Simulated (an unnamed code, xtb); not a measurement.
One start relaxed at several levels (xtb for GFN2-xTB, else the unnamed code in def2-TZVPD; the unnamed code runs restricted): C2H4FSi (charge -1), drawn as [H]/[Si-]=C\CF.

```xyz
8

C     -0.7067     0.0302    -0.4129
C      0.2931    -0.7535     0.3785
F      0.4348    -0.2054     1.6406
Si    -0.4291     1.6339    -0.8163
H     -1.6221    -0.4465    -0.7480
H      1.2757    -0.7536    -0.1392
H     -0.0549    -1.8027     0.4797
H      0.8093     2.2977    -0.3826
```
Charge -1, spin multiplicity 1.

Bonds are judged by distance (1.2 times the sum of covalent radii, 1.32 for bridging hydrogen, 1.5 where pieces are held stiffly; atoms across a flat four-ring of two O, N, S or halogen bridges, and doubly bridged s-block atoms, are not joined).

```tsv
level	first stationary point	lowering from it (kcal/mol)	final structure	point group	C–C bonds (Å)	C–F bonds (Å)	C–Si bonds (Å)	lowest mode (cm⁻¹)	rough cost (core-s, shared machine)
GFN2-xTB	minimum of the loosely bound pieces	0.0	complex of C2H4Si + F (closest contact C···F 2.1 Å, total charge -1)	C1	1.357	-	1.841	86	-
B3LYP (VWN5)-D3(BJ)	minimum	0.0	___	C1	___	___	___	___	400
```

Question: Estimate the withheld B3LYP (VWN5)-D3(BJ) entries.

Answer: 
- B3LYP (VWN5)-D3(BJ), final structure: same bonds
- B3LYP (VWN5)-D3(BJ), C–C bonds (Å): 1.465
- B3LYP (VWN5)-D3(BJ), C–F bonds (Å): 1.480
- B3LYP (VWN5)-D3(BJ), C–Si bonds (Å): 1.773
- B3LYP (VWN5)-D3(BJ), lowest mode (cm⁻¹): 111

GFN2-xTB: Which piece holds the charge is not read from the run.
GFN2-xTB: Distances between the pieces and their soft modes are only loosely converged.
B3LYP (VWN5)-D3(BJ): Another start of this set ends 45.0 kcal/mol lower at this level (C/C=[Si-]\F; Cs).
